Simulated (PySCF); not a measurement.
PySCF input:

```python
from pyscf import gto, scf, dft

mol = gto.M(
    atom='''
    Be   -0.00000000   -0.00000000   -1.39842396
    Cl    0.00000000    0.00000000    0.32904093
    ''',
    basis='def2-tzvpd',
    charge=1,
    spin=2,
    symmetry='C2v',
    verbose=4,
)

mf = dft.UKS(mol, xc='m062x').density_fit(auxbasis='def2-universal-jkfit')
mf.grids.level = 4
mf.conv_tol = 1e-9
mf.max_cycle = 100
mf.max_memory = 1500
mf.kernel()
if not mf.converged:
    mf = mf.newton()
    mf.kernel(mf.make_rdm1())
mf.analyze()
```

What final total energy does it print?

-474.47415 Eh (M06-2X/def2-TZVPD).
